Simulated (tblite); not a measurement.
C6H12P (charge +1).
Numbering: `[CH:1]#[C:2][CH2:3][P@@H+:4]([CH3:5])[CH2:6][CH3:7]` (hydrogens: H8 on C1; H9, H10 on C3; H11 on P4; H12, H13, H14 on C5; H15, H16 on C6; H17, H18, H19 on C7)

Computed geometry: GFN2-xTB, gas phase.

Q: What internal coordinates does the optimisation give?

A: 
```json
{"bond": "C1≡C2", "length (Å)": "1.197"}
{"bond": "C2–C3", "length (Å)": "1.453"}
{"bond": "C3–P4", "length (Å)": "1.822"}
{"bond": "P4–C5", "length (Å)": "1.801"}
{"bond": "P4–C6", "length (Å)": "1.815"}
{"bond": "C6–C7", "length (Å)": "1.527"}
{"bond": "C1–H8", "length (Å)": "1.051"}
{"bond": "C3–H9", "length (Å)": "1.096"}
{"bond": "C3–H10", "length (Å)": "1.095"}
{"bond": "P4–H11", "length (Å)": "1.382"}
{"bond": "C5–H12, C5–H13, C5–H14", "length (Å)": "1.091"}
{"bond": "C6–H15", "length (Å)": "1.095"}
{"bond": "C6–H16", "length (Å)": "1.096"}
{"bond": "C7–H17, C7–H18, C7–H19", "length (Å)": "1.088"}
```

Bonds in one row agree within 0.01 Å and their mean is given. A selection of angles:
```json
{"angle": "C2–C1–H8", "degrees": "178.1"}
{"angle": "C1–C2–C3", "degrees": "179.9"}
{"angle": "C2–C3–P4", "degrees": "108.3"}
{"angle": "C2–C3–H9", "degrees": "110.3"}
{"angle": "C2–C3–H10", "degrees": "110.2"}
{"angle": "P4–C3–H9", "degrees": "109.5"}
{"angle": "P4–C3–H10", "degrees": "109.6"}
{"angle": "H9–C3–H10", "degrees": "108.9"}
{"angle": "C3–P4–C5", "degrees": "110.2"}
{"angle": "C3–P4–C6", "degrees": "110.2"}
{"angle": "C3–P4–H11", "degrees": "108.3"}
{"angle": "C5–P4–C6", "degrees": "112.0"}
{"angle": "C5–P4–H11", "degrees": "107.7"}
{"angle": "C6–P4–H11", "degrees": "108.3"}
{"angle": "P4–C5–H12", "degrees": "108.9"}
{"angle": "H12–C5–H13", "degrees": "109.6"}
{"angle": "P4–C6–C7", "degrees": "112.0"}
{"angle": "P4–C6–H15", "degrees": "107.7"}
{"angle": "P4–C6–H16", "degrees": "107.3"}
{"angle": "C7–C6–H15", "degrees": "110.7"}
{"angle": "C7–C6–H16", "degrees": "111.2"}
{"angle": "H15–C6–H16", "degrees": "107.8"}
{"angle": "C6–C7–H17", "degrees": "111.5"}
{"angle": "C6–C7–H18", "degrees": "109.5"}
{"angle": "H17–C7–H18", "degrees": "107.7"}
{"angle": "H17–C7–H19", "degrees": "108.8"}
```

Torsions: C2–C3–P4–C5 -62° (synclinal); C3–P4–C6–C7 -179° (antiperiplanar).

Of the pairs four or more bonds apart, C2···H16 is among the closest relative to their van der Waals radii: 2.95 Å, 102 % of the sum of Bondi's values. The 3 C–C bonds span 1.197 Å (C1≡C2, drawn triple) to 1.527 Å (C6–C7, drawn single), a spread of 0.330 Å. P4 (phosphonium phosphorus) is tetrahedral (angles from 107.7° to 112.0°). The 3 C–P bonds span 1.801 Å (P4–C5, drawn single) to 1.822 Å (C3–P4, drawn single), a spread of 0.021 Å.

Point group: C1 (no symmetry element, even within 0.4 Å). Its GFN2-xTB frequencies are all real (lowest 52 cm⁻¹). 3 starts were optimised and ended at 0.00, 0.23 and 0.23 kcal/mol (GFN2-xTB); the lowest of these is shown.

The run took 1.1 s wall on one thread, Arm Neoverse V1 (aarch64), no GPU, on a shared host. That covers the optimisation of the geometry.

One conformer stands for the species.
